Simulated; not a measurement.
Exchange energies: the exact (Fock) value of the Kohn-Sham orbitals and density-functional approximations, as 100 (|E| - |E exact|)/|E exact|, negative where the magnitude is too small. Species: Pb2+ [Hg]; Xe3+ [Kr] 4d10 5s2 5p3. Method: non-relativistic Kohn-Sham, exchange-only B88, spin-polarised, spherical densities, point nucleus; computed with a radial shooting solver on a logarithmic mesh with Libxc functionals. Every spin shell is full or empty, so the densities are truly spherical. Functionals are evaluated on that one density, not self-consistently.

| functional | Pb2+ | Xe3+ |
|---|---|---|
| exact (hartree) | -358.600 | -178.128 |
| LDA | -3.76 | -4.73 |
| PBE | -0.34 | -0.43 |
| PBEsol | -1.78 | -2.22 |
| RPBE | -0.23 | -0.25 |
| AM05 | -3.57 | -4.42 |
| SOGGA | -1.79 | -2.23 |
| G96 | +0.46 | +0.35 |
| APBE | +0.24 | +0.28 |
| revTPSS | -0.90 | -0.94 |
| SCAN | +0.05 | +0.15 |
| MS2 | -0.67 | -0.61 |
| TASK | -1.80 | -2.20 |

Run times: of two timed runs behind this, the shorter needed 0.33 s of wall time and the longer 0.42 s, on one thread (processor not recorded).
